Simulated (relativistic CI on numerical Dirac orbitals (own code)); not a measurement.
## What each ingredient does to the levels of Rf60+

Base calculation: Dirac-Coulomb-Breit CI, separate exchange-only KLI orbitals for each configuration, model QED (radiative potential, 1s self-energy scaled to tabulated hydrogen-like ionisation energies), unscaled Slater integrals.

CI space (outside the closed core [Ar] 3d10): 4s2 4p6 4d8, 4s2 4p6 4d7 4f, 4s2 4p5 4d9, 4s2 4p5 4d8 4f, 4s 4p6 4d9, 4s 4p6 4d8 4f, 4s2 4p6 4d7 5s, 4s2 4p6 4d6 4f 5s, 4s2 4p6 4d7 5p, 4s2 4p5 4d8 5s, 4s2 4p6 4d7 5f, 4s2 4p6 4d6 5s 5p, 4p6 4d9 4f, 4s2 4p6 4d7 6p, 4s 4p6 4d8 5p, 4p6 4d9 5p, 4p6 4d10, 4p5 4d10 4f, 4p6 4d9 5s, 4p5 4d10 5s, 4p5 4d9 4f 5s. Double excitations out of closed p, d and f shells are left out; levels of such configurations are missing from the list, as are those of other unlisted configurations, and high levels can miss mixing partners.

Variants: (1) one mean potential for all configurations; (2) only the first configuration. Shifts of the energy above 4s2 4p6 4d8 3F_4, in eV, for the lowest level and the first level of each name with at least 55 % of one term (blank where a level changes its place among those of its configuration and J or its character, or is not in the variant):

| Level | Base | Δ(1) | Δ(2) |
| --- | --- | --- | --- |
| 4s2 4p6 4d8 3F_4 | 0.000 | 0.000 | 0.000 |
| 4s2 4p6 4d8 3F_3 | 102.908 | +0.006 | -0.372 |
| 4s2 4p6 4d8 3P_1 | 112.342 | +0.004 | -0.555 |
| 4s2 4p6 4d8 1G_4 | 112.455 | +0.004 | -0.231 |
| 4s2 4p6 4d8 3F_2 | 210.825 | +0.010 | -0.753 |
| 4s2 4p6 4d7 4f 3D°_1 | 344.864 | -0.266 |  |
| 4s2 4p6 4d7 4f 3P°_0 | 352.253 | -0.264 |  |
| 4s2 4p5 4d9 3F°_4 | 409.294 | -0.238 |  |
| 4s2 4p6 4d7 4f 5D°_0 | 442.555 | -0.276 |  |

At this charge energies of transitions that change n are usually good to better than 1 %, and those within a shell (Δn = 0) to a few per cent.

Ionisation energy from the two ground configurations alone: base 4024.37 eV. The NIST ASD value (theoretical) is 4025 eV.

LS names give the leading component of a level, which can be under half, so a name can repeat, a term be missing and a line seem to break the LS rules.

Run times: 3 timed runs behind this took 0.05 to 2.3 s of wall time each, on one thread of Intel Xeon 6975P-C (Granite Rapids). The hosts were shared with other jobs, which can slow a run.
